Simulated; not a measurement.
Species: H3BS, SMILES `BS` (charge 0, multiplicity 1).

**Question.** Give a relaxed geometry from CAM-B3LYP-D3(BJ)/def2-TZVP.

**Answer.** This is not unique; one that fits is the end point of this relaxation (other conformers can exist; outside a Z-matrix the atoms follow the SMILES, hydrogens last).
Bond lengths (Å): B1–S2 1.763, B1–H3 1.185, B1–H4 1.186, S2–H5 1.341. Bond angles (°): S2–B1–H3 121.4, S2–B1–H4 116.0, H3–B1–H4 122.5, B1–S2–H5 99.5.
